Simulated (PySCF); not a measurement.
Ranking problems on computed properties.

All species are isolated and taken at one optimised geometry, non-relativistic unless stated. Electronic properties by PySCF.

The conformers computed, where there is a choice (atom-mapped SMILES and torsion angles):
- `[CH3:1][C:2](=[O:3])[CH2:4][C:5]([CH3:6])([CH3:7])[OH:8]`: C1–C2–C4–C5 155°, C2–C4–C5–C6 174°, H–O8–C5–C4 -52°
- `[CH2:1]=[C:2]([S-:3])[CH2:4][OH:5]`: C1–C2–C4–O5 -177°, H–O5–C4–C2 -2°
- `[CH3:1][O:2][CH2:3][C:4](=[O:5])[OH:6]`: C1–O2–C3–C4 -70°, O2–C3–C4–O5 5°, H–O6–C4–C3 180°
- `[CH3:1][O:2][SiH2:3][NH:4][SiH3:5]`: C1–O2–Si3–N4 -179°, O2–Si3–N4–Si5 -173°
- `[CH3:1][N:2]([CH3:3])[SiH:4]([NH2:5])[NH2:6]`: C1–N2–Si4–N5 -168°, H–N5–Si4–N2 -75°, H–N5–Si4–N2 62°, H–N6–Si4–N2 -46°, H–N6–Si4–N2 -179°
- `[CH2:1]=[C:2]([CH3:3])/[CH:4]=[CH:5]/[Cl:6]`: C1–C2–C4–C5 180°
- `[CH3:1][CH2:2][NH:3][CH:4]=[O:5]`: C1–C2–N3–C4 115°, C2–N3–C4–O5 3°

Problem. Rank by smallest rotational constant, lowest first (PBE0-D3(BJ)/def2-SVP).
A. `CC(=O)CC(C)(C)O`
B. `[GeH2]([CH3])[C]#C`
C. `[CH3][Mn][CH3]` [sextet]
D. `C=C([S-])CO`

Solution. A (1.233 GHz), D (2.229 GHz), B (2.382 GHz), C (3.488 GHz).

Problem. Give the two extremes of that set in cm⁻¹.

Solution. `CC(=O)CC(C)(C)O`: 0.0411 cm⁻¹; `[CH3][Mn][CH3]` [sextet state]: 0.1164 cm⁻¹.

Problem. Rank by lowest triplet excitation (Tamm–Dancoff), highest first (TDA wB97X-D/def2-SVPD at GFN2-xTB geometries).
A. `CN([SiH](N)N)C`
B. `COCC(=O)O`
C. `CO[SiH2]N[SiH3]`
D. `C=C(C)/C=C/Cl`

Solution. A (6.17 eV), C (5.99 eV), B (5.36 eV), D (3.23 eV).

Problem. Rank by electronic spatial extent ⟨r²⟩ about the centre of nuclear charge, lowest first (wB97X-D/def2-SVPD at GFN2-xTB geometries).
A. `C(=C\Cl)/C(C)=C`
B. `CO[SiH2]N[SiH3]`
C. `CN(C)[SiH](N)N`
D. `O(CC(O)=O)C`
E. `O=CNCC`

Solution. E (487 bohr²), D (612 bohr²), C (825 bohr²), A (1016 bohr²), B (1060 bohr²).

Problem. Rank by HOMO–LUMO gap, lowest first (wB97X-D/def2-SVPD at GFN2-xTB geometries).
A. `C=C(C)/C=C/Cl`
B. `O=C(COC)O`
C. `CN(C)[SiH](N)N`
D. `CO[SiH2]N[SiH3]`

Solution. A (9.13 eV), C (10.30 eV), D (10.91 eV), B (11.35 eV).

Problem. Rank by dipole moment, lowest first (wB97X-D/def2-SVPD at GFN2-xTB geometries).
A. `COCC(=O)O`
B. `CO[SiH2]N[SiH3]`
C. `CCNC=O`
D. `CN(C)[SiH](N)N`
E. `C=C(C)/C=C/Cl`

Solution. B (1.10 D), D (1.51 D), E (1.81 D), A (2.08 D), C (4.06 D).

Problem. Give the two extremes of that set in atomic units.

Solution. `CO[SiH2]N[SiH3]`: 0.43 au; `CCNC=O`: 1.60 au.

Problem. Rank by HOMO energy, highest first (wB97X-D/def2-SVPD at GFN2-xTB geometries).
A. `COCC(=O)O`
B. `[SiH3]N[SiH2]OC`
C. `C(C)NC=O`
D. `CN(C)[SiH](N)N`

Solution. D (-8.08 eV), B (-9.21 eV), C (-9.45 eV), A (-9.60 eV).

Problem. By how much do the two ends of that ranking differ?

Solution. By 1.52 eV, between `CN(C)[SiH](N)N` and `COCC(=O)O`.

Wall-clock times: TDDFT wB97X-D/def2-SVPD (5 runs, 12 to 17 atoms), 8.9 to 38 s each; PBE0-D3(BJ)/def2-SVP geometry optimisation (4 runs, 9 to 20 atoms), 13 s to 2.3 min each. They ran on one thread of various Arm Neoverse and Intel Xeon processors (where recorded). This isn't a like-for-like benchmark. Some hosts were shared with other jobs, which can slow a run.
